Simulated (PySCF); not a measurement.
CH5SbTe2, SMILES [CH3][Sb]([TeH])[TeH].

The structure is a stationary point at B3LYP-D3(BJ)/def2-SVP. The structure was generated by enumeration; whether it is a known compound was not checked. The def2 effective core potentials stand for the cores of Sb, Te; spin–orbit coupling is left out.

These are PySCF with B3LYP-D3(BJ)/def2-SVP values and carry that method's errors.

Frequencies are harmonic and unscaled.

Task: Give all harmonic wavenumbers and intensities. (An estimate is asked for; the answer gives what the named calculation found.)

Result: 
```
mode  ν (cm⁻¹)  IR (km/mol)  Raman (Å⁴/amu)  depolarisation  moving atoms (share of kinetic energy)
----  --------  -----------  --------------  --------------  --------------------------------------
1           54          0.1             8.3            0.59                        Te 78 %, Sb 19 %
2           68          0.0             8.3            0.75                          H 78 %, C 17 %
3          113          0.6             2.3            0.45        C 49 %, H 24 %, Te 14 %, Sb 13 %
4          138          0.4            15.1            0.74                                  H 97 %
5          141          0.5             1.1            0.75                          H 85 %, C 12 %
6          144          0.1             2.3            0.75                          H 61 %, C 31 %
7          176          2.0            18.3            0.10                        Sb 49 %, Te 49 %
8          182         18.9             4.6            0.75                        Sb 58 %, Te 37 %
9          496          9.7            26.9            0.25                 C 73 %, H 16 %, Sb 10 %
10         528          3.3            16.6            0.75                                  H 99 %
11         538          3.1            12.1            0.48                                  H 98 %
12         780          6.0             2.3            0.60                          H 85 %, C 14 %
13         793         15.3             2.8            0.75                          H 84 %, C 15 %
14        1219          1.8             3.2            0.44                          H 84 %, C 16 %
15        1431          7.9            10.0            0.73                                  H 95 %
16        1440          3.6             8.4            0.75                                  H 95 %
17        2099          5.7           109.2            0.75                                  H 99 %
18        2099         87.2           303.7            0.23                                  H 99 %
19        3048          4.9           125.6            0.04                                  H 98 %
20        3163          0.5            98.5            0.75                          H 90 %, C 10 %
21        3165          0.7            49.5            0.69                          H 90 %, C 10 %
```
